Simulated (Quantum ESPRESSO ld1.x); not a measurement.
Species: Md97+. Configuration: [He] 2s2. All-electron calculation, scalar-relativistic Kohn-Sham, B86b exchange with PBE correlation, spin-unpolarised, spherical densities, point nucleus. Program: ld1.x of Quantum ESPRESSO 7.5.

Normalised radial functions P(r) = r R(r), r in bohr:

r               2s
0.0006575   1.2747
0.0007179   1.3420
0.0007903   1.4184
0.000863    1.4909
0.0009499   1.5727
0.001037    1.6497
0.001142    1.7359
0.001247    1.8166
0.001373    1.9058
0.001499    1.9883
0.00165     2.0783
0.001802    2.1602
0.001983    2.2478
0.002165    2.3256
0.002384    2.4063
0.002603    2.4752
0.002865    2.5429
0.003129    2.5965
0.003444    2.6435
0.003791    2.6758
0.00414     2.6900
0.004557    2.6858
0.004976    2.6610
0.005477    2.6077
0.005981    2.5316
0.006584    2.4154
0.00719     2.2753
0.007914    2.0827
0.008642    1.8670
0.009513    1.5867
0.01039     1.2872
0.01143     0.9138
0.01249     0.5295
0.01374     0.0674
0.01501    -0.3913
0.01652    -0.9230
0.01804    -1.4305
0.01986    -1.9939
0.02169    -2.5063
0.02387    -3.0440
0.02628    -3.5400
0.02869    -3.9402
0.03158    -4.2980
0.03449    -4.5379
0.03796    -4.6889
0.04146    -4.7169
0.04563    -4.6233
0.04983    -4.4267
0.05485    -4.1030
0.0599     -3.7229
0.06593    -3.2426
0.072      -2.7685
0.07925    -2.2455
0.08654    -1.7868
0.09526    -1.3335
0.104      -0.9768
0.1145     -0.6608
0.125      -0.4388
0.1376     -0.2642
0.1503     -0.1561
0.1654     -0.0818

2s: eigenvalue -41055 eV, 1 radial node at r = 0.0139 bohr, <r> = 0.0479 bohr, 90 % of the charge inside 0.0749 bohr.

The run behind this took 0.71 s of wall time on one thread of Intel Xeon at 2.6 GHz. The host was shared with other jobs.
